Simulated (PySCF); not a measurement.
Cartesian coordinates (Å):
```xyz
8

C      1.3803     0.0746    -0.1467
N      0.0161     0.0035    -0.2313
Al    -1.9074    -0.1096    -0.3551
H      1.7040     0.0170     0.9084
H      1.7376     1.0377    -0.5564
H      1.8522    -0.7461    -0.7136
H     -2.5210     0.9065     0.6471
H     -2.2618    -1.1836    -1.4204
```
Charge +1, spin multiplicity 3.

Problem. Give the highest occupied spin orbital and total energy at the level B3LYP-D3(BJ)/def2-TZVP (PySCF 2.14.0).

Solution. 
```yaml
highest_occupied_spin_orbital: -13.70 eV
total_energy: -338.0085 Ha
```
